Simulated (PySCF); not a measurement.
A series of derivatives of C=C[SiH]1OCCS1

Parent skeleton `[CH2:1]=[CH:2][SiH:3]1[O:4][CH2:5][CH2:6][S:7]1`; one hydrogen on atom 1 is replaced by X. Hydrogens on one atom are averaged.

- coordinates at the GFN2-xTB level
- PBE0/pcSseg-1 with gauge-including orbitals
- run in PySCF 2.14
- non-relativistic, gas phase, one conformer

Shifts are taken against calculated references (same method and geometry level): TMS for ¹³C and ²⁹Si and ¹H; H2O for ¹⁷O; ³³S against CS2.

**Question.** Order these by the shift of C2, most shielded first.
A. X = CH3
B. X = vinyl
C. X = OC2H5
D. X = OCHO
E. X = cPr
F. X = CHO

**Answer.** C (90.5 ppm), D (110.1 ppm), E (129.3 ppm), A (131.2 ppm), B (137.7 ppm), F (157.0 ppm).

**Question.** Order these by the shift of C1, most shielded first.
A. X = vinyl
B. X = OCH3
C. X = propynyl
D. X = CHO
E. X = OC2H5

**Answer.** C (138.9 ppm), D (152.3 ppm), A (157.4 ppm), E (166.3 ppm), B (168.0 ppm).

**Question.** Order these by the shift of H(C2), most shielded first.
A. X = CHO
B. X = propynyl
C. X = OC2H5
D. X = SSiH3
E. X = OCHO

**Answer.** C (4.11 ppm), E (5.39 ppm), D (6.08 ppm), B (6.22 ppm), A (6.72 ppm).

Experimental scales use liquid or dissolved standards, which lie at an offset from isolated H2O (liquid H2O: subtract about 36 ppm).

Cost: 9 timed runs behind this (PBE0/pcSseg-1 NMR shielding; inputs of 17 to 22 atoms) took 77 s to 2.1 min of wall time each (median 94 s), on one thread of AMD EPYC or Arm Neoverse N1. The hosts were shared with other jobs, which can slow a run.
